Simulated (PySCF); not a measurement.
How PBE and PBE0 compare on the dipole moment of molecules with a metal or metalloid centre.

Values in D, from PySCF. Where two bases are given, the first is that of PBE. PBE0 is a level with its own limits.

```json
[
 {"system": "Bi(OH)3 singlet", "basis": "def2-TZVP", "PBE": "0.88", "PBE0": "1.08", "PBE − PBE0": "-0.20"},
 {"system": "OB(O)[SiH2][Al]([OH])[OH] singlet", "basis": "def2-TZVP", "PBE": "3.36", "PBE0": "3.63", "PBE − PBE0": "-0.27"},
 {"system": "Al(H)(NMe2)(nPr) singlet", "basis": "def2-SVP", "PBE": "1.03", "PBE0": "0.93", "PBE − PBE0": "0.10"},
 {"system": "Ge(Me)2(SeH)2 singlet", "basis": "def2-TZVP", "PBE": "2.32", "PBE0": "2.41", "PBE − PBE0": "-0.10"},
 {"system": "Ge(GeH3)3(H) singlet", "basis": "def2-TZVP", "PBE": "0.08", "PBE0": "0.08", "PBE − PBE0": "0.00"},
 {"system": "Si(Br)2(Et)(Vi) singlet", "basis": "def2-TZVP", "PBE": "2.27", "PBE0": "2.38", "PBE − PBE0": "-0.11"},
 {"system": "F[SiH2]/C=C/[SiH2]Cl singlet", "basis": "def2-TZVP", "PBE": "0.08", "PBE0": "0.09", "PBE − PBE0": "0.00"},
 {"system": "F[SiH2]C#C[SiH](Cl)Cl singlet", "basis": "def2-TZVP", "PBE": "0.59", "PBE0": "0.63", "PBE − PBE0": "-0.04"},
 {"system": "Si(F)(Cl)2(Et) singlet", "basis": "def2-TZVP", "PBE": "2.29", "PBE0": "2.37", "PBE − PBE0": "-0.08"},
 {"system": "Se(iPr)(OMe) singlet", "basis": "def2-TZVP", "PBE": "1.89", "PBE0": "2.00", "PBE − PBE0": "-0.11"},
 {"system": "B(H)(Me)(SiMe3) singlet", "basis": "def2-SVP", "PBE": "0.62", "PBE0": "0.65", "PBE − PBE0": "-0.03"},
 {"system": "Si(CCH)2(H)(Me) singlet", "basis": "def2-TZVP", "PBE": "0.69", "PBE0": "0.67", "PBE − PBE0": "0.02"},
 {"system": "In(Vi)(OH)(OMe) singlet", "basis": "def2-TZVP", "PBE": "2.40", "PBE0": "2.60", "PBE − PBE0": "-0.20"},
 {"system": "Os(O)4 singlet", "basis": "def2-TZVP", "PBE": "0.00", "PBE0": "0.00", "PBE − PBE0": "0.00"},
 {"system": "Si(H)(Cl)(Br)(NH2) singlet", "basis": "def2-TZVP", "PBE": "2.35", "PBE0": "2.39", "PBE − PBE0": "-0.04"},
 {"system": "Si(F)(Br)(Et)(Vi) singlet", "basis": "def2-TZVP", "PBE": "2.32", "PBE0": "2.44", "PBE − PBE0": "-0.12"},
 {"system": "Zn(H)(OSiH3) singlet", "basis": "def2-TZVP", "PBE": "1.72", "PBE0": "1.77", "PBE − PBE0": "-0.06"},
 {"system": "Cd(SMe)(GeH3) singlet", "basis": "def2-TZVP", "PBE": "1.40", "PBE0": "1.48", "PBE − PBE0": "-0.08"},
 {"system": "Be(H)(GeH3) singlet", "basis": "def2-TZVP", "PBE": "0.41", "PBE0": "0.50", "PBE − PBE0": "-0.09"},
 {"system": "Si(CCH)(OH)2(OMe) singlet", "basis": "def2-TZVP", "PBE": "1.96", "PBE0": "2.16", "PBE − PBE0": "-0.20"},
 {"system": "B(H)(Br)(Vi) singlet", "basis": "def2-TZVP", "PBE": "1.70", "PBE0": "1.79", "PBE − PBE0": "-0.09"},
 {"system": "Cd(Br)(OH) singlet", "basis": "def2-TZVP", "PBE": "1.59", "PBE0": "1.63", "PBE − PBE0": "-0.04"},
 {"system": "Al(Vi)3 singlet", "basis": "def2-TZVP", "PBE": "0.17", "PBE0": "0.18", "PBE − PBE0": "-0.02"},
 {"system": "F[SiH2]O[SiH2]O[SiH2]Cl singlet", "basis": "def2-TZVP", "PBE": "1.29", "PBE0": "1.42", "PBE − PBE0": "-0.13"}
]
```

**Question.** What do these rows say about the size and sign of the difference from PBE0?

**Answer.** The mean difference from PBE0 is -0.08 D (median -0.08) and the mean absolute one 0.09 D (median 0.08); PBE lies above in 3 and below in 21 of 24 cases. It is closest for Os(O)4 singlet (0.00), Ge(GeH3)3(H) singlet (0.00), F[SiH2]/C=C/[SiH2]Cl singlet (0.00) and furthest off for OB(O)[SiH2][Al]([OH])[OH] singlet (-0.27), Si(CCH)(OH)2(OMe) singlet (-0.20), In(Vi)(OH)(OMe) singlet (-0.20).
